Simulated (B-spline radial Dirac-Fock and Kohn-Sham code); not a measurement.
## Binding energies of Es⁷³⁺

System: the Es⁷³⁺ ion, 1s2 2s2 2p6 3s2 3p6 3d8; nuclear rms radius 5.8505 fm (A = 252).

Input file task.json (cfg lists n, l and occupation; rrms is the nuclear radius in fm):

```json
{"items": [{
  "Z": 99,
  "q": 73,
  "cfg": [[1, 0, 2], [2, 0, 2], [2, 1, 6], [3, 0, 2], [3, 1, 6], [3, 2, 8]],
  "A": 252,
  "rrms": 5.8505,
  "do": ["binding"]
}]}
```

Run with: `python xray_run.py task.json out`

Level of theory: multi-electron Dirac-Fock with separately optimised hole states, Breit and Lamb-shift corrections added in first order; an atomic code on a B-spline grid. Electron correlation is not included. Energies are counted from the vacuum level.

All terms are in eV, carry their sign (relaxation lowers the binding energy) and add up to the binding energy; ⟨r⟩ is the mean radius of the orbital in the initial state.

```tsv
subshell	−ε (Koopmans)	relaxation	Breit	QED	binding energy	⟨r⟩ (bohr)
1s	144915.1	-58.21	-618.48	-334.38	143904.0	0.012
2s	32300.6	-19.07	-81.27	-58.84	32141.4	0.050
2p1/2	31417.4	-24.18	-133.59	-7.28	31252.4	0.040
2p3/2	25817.7	-18.11	-66.78	-8.57	25724.3	0.051
3s	11960.5	-2.91	-19.19	-14.75	11923.7	0.128
3p1/2	11577.1	-3.71	-30.99	-2.49	11539.9	0.119
3p3/2	10164.7	-2.53	-15.15	-2.77	10144.3	0.137
3d	9461.8	-3.51	-11.16	0.20	9447.3	0.123
```

For the deepest level, K (1s), the Breit terms make up -0.430 % of the binding energy, QED -0.232 % and orbital relaxation -0.040 %.

Spin-orbit splittings: 2p 5528.1 eV, 3p 1395.6 eV.

Going to the tabulated ground configuration of the next ion removes an electron from M4,5 (3d), computed at 9447.3 eV. NIST lists 9330 ± 90 eV as the ionisation energy of this species (theoretical), -117.30 eV from the computed value. Where a p, d or f shell is open in either ion the computed value averages over both j values and all terms, while the table refers to the lowest levels; that difference holds spin-orbit splitting (largest in heavy or highly charged ions), term energies where several electrons share open shells, and correlation, and it can reach 10 % or more.
